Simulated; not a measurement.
Results of a calculation; reference values are marked as such.
Spin polarisation of the 3p2 shell in the chlorine ion Cl3+. Start: [Ne] 3s2 3p(up 1, down 1); electrons of 3p are moved from spin down to spin up, other shells keep equal spins. Code: a radial shooting solver on a logarithmic mesh with Libxc functionals. Model: scalar-relativistic Kohn-Sham, PBE, spin-polarised, spherical densities, finite nucleus; Fermi nuclear charge, rms radius of each element as measured or else 0.836 A^(1/3) + 0.57 fm. Estimate the energy gained and the exchange splitting at a moment of 2 Bohr magnetons.

Answer. At moment 2 the spin-polarisation energy is -1.531 eV and the 3p exchange splitting 3.113 eV, that is 1.556 eV per Bohr magneton; E = -I m^2/4 would give I = 1.531 eV.

Timing: two timed runs behind this took 0.1 s of wall time each, on one thread (processor not recorded).
